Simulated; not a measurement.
Reactions of `O=CO[SiH2][SiH2]O`.

Computed with an electronic-structure code on PBE0-D4/def2-TZVP structures; ΔE is electronic, products minus reactants. CBS: MP2 limit from def2 TZ/QZ plus the TZ coupled-cluster correction, frozen cores. This one scheme is used for every species, atoms too. DFT in def2-TZVPP. B3LYP here is the variant with VWN-RPA as its local correlation; programs differ in this. No spin–orbit coupling; open shells (•) take unrestricted orbitals. Spin–orbit coupling would lower the free atoms: a little for C, O, Si. Each species was taken in one conformer, which may not be the lowest.

```csv
reaction,B3LYP-D4 (eV),ωB97X-V (eV),HF/CBS(def2) (eV),CCSD(T)/CBS(def2) (eV)
`O=CO[SiH2][SiH2]O` + `S[SiH](Cl)Cl` → `O[SiH2]S[SiH](Cl)Cl` + `O=CO[SiH3]`,-0.74,-0.75,-0.82,-0.81
`O=CO[SiH2][SiH2]O` + H–F → `O=CO[SiH2]F` + silanol,-1.40,-1.42,-1.87,-1.42
`O=CO[SiH2][SiH2]O` → C• + 6 H• + 3 O• + 2 Si•,46.67,47.06,33.12,46.91
`O=CO[SiH2][SiH2]O` + H₂O → `O[SiH2][SiH2]O` + `O=CO`,0.13,0.10,0.04,0.16
`O=CO[SiH2][SiH2]O` + CH₃OH → `O=CO[SiH2]CO` + silanol,0.22,0.18,0.04,0.17
`O=CO[SiH2][SiH2]O` + `O[SiH](Cl)Cl` → `O[SiH2]O[SiH](Cl)Cl` + `O=CO[SiH3]`,-1.28,-1.26,-1.64,-1.32
`O=CO[SiH2][SiH2]O` + `C1N[SiH2]O1` → `O=CN1CO[SiH2]1` + `O[SiH2][SiH2]O`,-0.08,-0.03,-0.07,-0.06
`O=CO[SiH2][SiH2]O` + `NC(F)[SiH3]` → `O=CNC(F)[SiH3]` + `O[SiH2][SiH2]O`,0.13,0.14,0.11,0.11
`O=CO[SiH2][SiH2]O` + `[SiH3][SiH2]CCl` → `O[SiH2][SiH2]CCl` + `O=CO[SiH2][SiH3]`,0.16,0.15,0.14,0.15
`O=CO[SiH2][SiH2]O` + CH₃OH → `CO[SiH2][SiH2]O` + `O=CO`,0.11,0.10,0.02,0.12
```

Largest T1 diagnostic: 0.016, for `O=CO`.

Wall-clock times of runs on species here (2 to 13 atoms): PBE0-D4/def2-TZVPP single point (22 runs), 0.15 to 8.5 s each on 2 to 4 threads, plus one NVIDIA H100 GPU for 4 of the runs; PBE0-D4/def2-TZVP vibrational analysis (13 runs), 0.8 s to 3 min each on 2 to 4 threads. They ran on various AMD EPYC and Arm Neoverse processors (where recorded). Some hosts and some GPUs were shared, so the times are rough. The program was a development build.
